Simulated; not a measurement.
Reactions of FH$_{7}$OSi$_{3}$ (`O[SiH2][SiH2][SiH2]F`).

Computed with an electronic-structure code on PBE0-D4/def2-TZVP structures; ΔE is electronic, products minus reactants. CCSD(T)/CBS adds triple-zeta CCSD(T) − MP2 to the extrapolated MP2 energy (def2 sets, frozen cores). This one scheme is used for every species. DFT in def2-TZVPP. For Sc outer-core shells are correlated without core-valence functions, which leaves a few kJ/mol of doubt a bond. Scalar relativity is left out up to krypton. One conformer a species, not always the lowest.

| reaction | PBE-D4 (kcal/mol) | CCSD(T)/CBS(def2) (kcal/mol) |
| --- | --- | --- |
| `O[SiH2][SiH2][SiH2]F` + `C#CO` → `C#CO[SiH2]F` + `O[SiH2][SiH3]` | -19.2 | -25.2 |
| `O[SiH2][SiH2][SiH2]F` + `C#CNC` → `C#CN(C)[SiH2]F` + `O[SiH2][SiH3]` | -12.4 | -17.3 |
| `O[SiH2][SiH2][SiH2]F` → `F[SiH2]O[SiH2][SiH3]` | -25.0 | -31.4 |
| `O[SiH2][SiH2][SiH2]F` + H₂S → `O[SiH2][SiH2]S` + `F[SiH3]` | -11.3 | -13.6 |
| `O[SiH2][SiH2][SiH2]F` + HCl → `F[SiH2][SiH2]Cl` + `O[SiH3]` | -16.6 | -20.6 |
| `O[SiH2][SiH2][SiH2]F` + `O[SiH3]` → `O[SiH2][SiH2]O[SiH3]` + `F[SiH3]` | -16.7 | -22.6 |
| `O[SiH2][SiH2][SiH2]F` + HCl → `O[SiH2][SiH2]Cl` + `F[SiH3]` | -17.8 | -21.8 |
| `O[SiH2][SiH2][SiH2]F` + `[SiH3]S` → `O[SiH2]S[SiH3]` + `F[SiH2][SiH3]` | -15.7 | -18.2 |
| `O[SiH2][SiH2][SiH2]F` + PH₃ → `O[SiH2][SiH2]P` + `F[SiH3]` | -3.9 | -5.6 |
| `O[SiH2][SiH2][SiH2]F` + `[F][Sc]([F])[Cl]` → `O[SiH2][SiH2][SiH2]Cl` + `[F][Sc]([F])[F]` | 2.1 | 6.1 |

Largest T1 diagnostic: 0.017, for `[F][Sc]([F])[F]`.

Wall-clock times of runs on species here (2 to 13 atoms): PBE-D4/def2-TZVPP single point (23 runs), 0.2 to 14 s each; PBE0-D4/def2-TZVP vibrational analysis (16 runs), 1.5 s to 4.3 min each. They ran on 2 to 4 threads of various AMD EPYC, Arm Neoverse and Intel Xeon processors (where recorded). Some hosts were shared with other jobs. The program was a development build.
